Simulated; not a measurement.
Series Ta(S)X3: r2SCAN-D4/def2-TZVP single points on relaxed structures, gas phase. Core potentials for Ta, no spin–orbit coupling. Binding counts from free atoms in the multiplicity of their measured ground term, without zero-point energy. Names give formal oxidation states. The structures are stationary points that may keep the symmetry of their start. Remarks come from the PBE and PBE0 runs and from stability tests at other levels; not every state was tested. HOMO above LUMO (over both spins in singlets and doublets, within one spin in higher multiplets; at PBE or PBE0), or a gap under 0.15 eV within one spin, warns that the state may not be the lowest or that an electron is smeared out.

(1) Estimate the order by binding per atom (eV), lowest first.
A. TaS(OH)3 (TaSO3H3) (singlet)
B. TaSCl3 (singlet)
C. TaS(OSiH3)3 (TaSi3SO3H9) (singlet)
D. TaS(NMe2)3 (C6H18N3STa) (singlet)
E. TaS(OiPr)3 (C9H21O3STa) (singlet)
F. TaSF3 (singlet)

(1) C (3.95), D (4.07), B (4.22), E (4.32), A (4.55), F (5.12).

In full:

```tsv
species	atoms	state	geometry	HOMO (eV)	LUMO (eV)	gap (eV)	vertical triplet (eV)	binding per atom (eV)	point group (within 0.1 Å)	remarks
TaSCl3	5	singlet	r2SCAN-D4/def2-SVP	-7.45	-3.67	3.79	3.35	4.22	C3v	–
TaSF3	5	singlet	PBE0-D4/def2-SVP	-7.45	-2.89	4.56	3.97	5.12	C3v	–
TaS(OH)3 (TaSO3H3)	8	singlet	PBE-D4/def2-SVP	-6.65	-1.84	4.81	4.12	4.55	C3v	–
TaS(OSiH3)3 (TaSi3SO3H9)	17	singlet	r2SCAN-D4/def2-SVP	-6.43	-1.82	4.61	4.05	3.95	–	–
TaS(NMe2)3 (C6H18N3STa)	29	singlet	PBE-D4/def2-SVP	-5.18	-1.31	3.88	3.67	4.07	–	gap within one spin near zero at PBE or PBE0 (triplet)
TaS(OiPr)3 (C9H21O3STa)	35	singlet	PBE-D4/def2-SVP	-6.09	-1.45	4.64	4.01	4.32	–	–
```

The gap (eV) runs from 3.79 (TaSCl3) to 4.81 (TaS(OH)3). The vertical triplet (eV) runs from 3.35 (TaSCl3) to 4.12 (TaS(OH)3).

Cost: 27 of the runs behind this (inputs of 5 to 35 atoms) took 1.9 s to 2.1 min of wall time each (median 13 s), on 2 to 4 threads of various AMD EPYC and Arm Neoverse processors, plus one NVIDIA H100 GPU for 12 of the runs. The hosts and some GPUs were shared with other jobs. The program was a development build.
